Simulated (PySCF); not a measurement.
The metal is changed in MCl4-. All species are isolated molecules in the gas phase. Multiplicities are imposed; where one is given, others were not computed.

Computed with TPSS-D3(BJ)/def2-TZVP // TPSS-D3(BJ)/def2-SVP (PySCF). 

```json
[
 {"species": "M = Co, multiplicity 3 ([Co(Cl)4]- (excited triplet))", "charge on the central atom (meta-Löwdin) (e)": "1.01", "spin population on the central atom (Mulliken)": "1.78"},
 {"species": "M = Co, multiplicity 5 ([Co(Cl)4]- (lower quintet))", "charge on the central atom (meta-Löwdin) (e)": "1.15", "spin population on the central atom (Mulliken)": "2.76"},
 {"species": "M = Ni, multiplicity 2", "charge on the central atom (meta-Löwdin) (e)": "[?]", "spin population on the central atom (Mulliken)": "0.78"},
 {"species": "M = Ni, multiplicity 4 ([Ni(Cl)4]- (lower quartet))", "charge on the central atom (meta-Löwdin) (e)": "1.10", "spin population on the central atom (Mulliken)": "[?]"},
 {"species": "M = Os, multiplicity 2 ([Os(Cl)4]-)", "charge on the central atom (meta-Löwdin) (e)": "–", "spin population on the central atom (Mulliken)": "0.90"}
]
```

Task: Complete the blanks.

Result: 
- M = Ni, multiplicity 2, charge on the central atom (meta-Löwdin) (e): 0.95
- M = Ni, multiplicity 4 ([Ni(Cl)4]- (lower quartet)), spin population on the central atom (Mulliken): 1.70
